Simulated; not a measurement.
Trial structure: C3H10Ga2 (intended: SMILES C[C@H]([GaH2])[CH2][GaH2]), all coordinates scaled by 1.40.

```xyz
15

C     -0.6959     1.9679     0.3038
C     -1.1029     0.0787    -0.5703
Ga    -1.6279    -1.8592     1.2599
C      0.6463    -0.4210    -1.7137
Ga     2.7360    -0.4974     0.1150
H     -1.5831     3.0255    -0.4641
H     -1.2040     2.0606     1.7726
H      0.7792     2.4042     0.1526
H     -2.2660     0.1468    -1.5983
H     -3.8263    -2.6495     1.4237
H     -0.8132    -1.6387     3.2525
H      0.4946    -1.7929    -2.4253
H      0.9781     0.6986    -2.7389
H      2.9977    -2.2949     1.3301
H      4.4873     0.7713    -0.0997
```
Charge 0, spin multiplicity 1.

Calculation: PBE0/def2-TZVP, restricted.

After 70 energy evaluations the energy has fallen by 2308.2 kJ/mol and it rearranges. Against the start: Newly counted as bonds, among others: C1–C2 (2.12 → 1.52 Å), C1–H6 (1.58 → 1.10 Å), C1–H7 (1.56 → 1.09 Å), C1–H8 (1.55 → 1.09 Å), C2–Ga3 (2.72 → 2.01 Å), C2–C4 (2.15 → 1.54 Å), C2–H9 (1.55 → 1.10 Å), Ga3–Ga5 (4.71 → 2.54 Å). All the bonds of the intended structure are restored; beyond them, Ga3–H14 and Ga5–H10 form, so that H10 and H14 bridge the two Ga atoms and hold them close together. The end point (C1): minimum.

Final geometry:
```xyz
15

C     -0.9898     1.7438     0.0274
C     -0.7171     0.2687    -0.2294
Ga    -0.3170    -0.8671     1.3757
C      0.4885     0.0153    -1.1568
Ga     1.5122    -1.4528    -0.2867
H     -1.1722     2.2811    -0.9106
H     -1.8631     1.8944     0.6681
H     -0.1383     2.2294     0.5142
H     -1.6069    -0.1827    -0.6820
H      0.1001    -2.3016     0.3876
H     -0.8160    -1.2614     2.8004
H      0.1932    -0.2057    -2.1855
H      1.1341     0.8984    -1.1926
H      1.4532    -0.6611     1.3194
H      2.7389    -2.3986    -0.4494
```

On the way the run lingered on a plateau 42.0 kJ/mol above its end. Bonds are judged by distance (1.2 times the sum of covalent radii, 1.32 for bridging hydrogen, 1.5 where pieces are held stiffly; atoms across a flat four-ring of two O, N, S or halogen bridges, and doubly bridged s-block atoms, are not joined).
